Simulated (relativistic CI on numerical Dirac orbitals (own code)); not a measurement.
# Sensitivity of the levels of No38+ to α and to the nuclear radius

Method of calculation: Dirac-Coulomb-Breit CI, separate exchange-only KLI orbitals for each configuration, derivatives by finite differences, unscaled Slater integrals, QED left out (own radial code, finite nucleus).

Configuration list (outside the closed core [Kr] 4d10 4f14): 5s2.5p2, 5s.5p3, 5s2.5p.5d, 5p4, 5s2.5d2, 5s2.5p.5f, 5s.5p2.5d, 5s.5p2.5f. Levels of other configurations are missing.

With x = (α/α₀)² − 1 an excitation energy changes as ω = ω₀ + qx; K = 2q/ω₀ is the relative enhancement. Terms are leading LS components, so labels can repeat. The field-shift factor is F = δν/δ⟨r²⟩ for the transition from the lowest level.

Lowest level 5s2.5p2 3P_0.

| Level | ω₀ (cm⁻¹) | q (cm⁻¹) | K | F (GHz/fm²) |
| --- | --- | --- | --- | --- |
| 5s2.5p2 3P_1 | 1113139 | 1.775e+06 | 3.19 | -1750 |
| 5s2.5p2 1D_2 | 1139151 | 1.771e+06 | 3.11 | -1750 |
| 5s.5p3 3P°_2 | 1841772 | 1.984e+06 | 2.15 | -10900 |
| 5s.5p3 3D°_1 | 1937723 | 1.968e+06 | 2.03 | -10600 |
| 5s2.5p.5d 3F°_2 | 2224357 | 1.839e+06 | 1.65 | -1670 |
| 5s2.5p2 3P_2 | 2273327 | 3.549e+06 | 3.12 | -3540 |
| 5s2.5p2 1S_0 | 2331420 | 3.55e+06 | 3.04 | -3540 |
| 5s2.5p.5d 3D°_1 | 2338252 | 1.822e+06 | 1.56 | -1940 |
| 5s2.5p.5d 3P°_2 | 2489161 | 2.07e+06 | 1.66 | -1870 |
| 5s2.5p.5d 3F°_3 | 2491255 | 2.064e+06 | 1.66 | -1700 |
| 5s.5p3 3D°_2 | 2928174 | 3.719e+06 | 2.54 | -12500 |
| 5s.5p2.5d 3D_1 | 2953578 | 2.059e+06 | 1.39 | -10900 |
| 5s.5p2.5d 3D_2 | 2976557 | 2.06e+06 | 1.38 | -10900 |
| 5s.5p3 3D°_3 | 2988534 | 3.734e+06 | 2.5 | -12400 |
| 5s.5p3 3P°_0 | 3023514 | 3.732e+06 | 2.47 | -12400 |
| 5s.5p3 3P°_1 | 3077965 | 3.745e+06 | 2.43 | -12400 |
| 5s.5p3 1D°_2 | 3085759 | 3.717e+06 | 2.41 | -12100 |
| 5s.5p3 3S°_1 | 3093280 | 3.72e+06 | 2.41 | -12500 |
| 5s.5p2.5d 3D_3 | 3200178 | 2.275e+06 | 1.42 | -10800 |
| 5s.5p2.5d 3F_2 | 3248607 | 2.272e+06 | 1.4 | -11000 |
| 5s2.5p.5d 3D°_2 | 3439416 | 3.604e+06 | 2.1 | -3810 |
| 5s2.5p.5d 3P°_0 | 3452042 | 3.605e+06 | 2.09 | -3620 |
| 5s2.5p.5d 3F°_3 | 3452833 | 3.601e+06 | 2.09 | -3420 |

At this charge energies of transitions that change n are usually good to better than 1 %, and those within a shell (Δn = 0) to a few per cent.
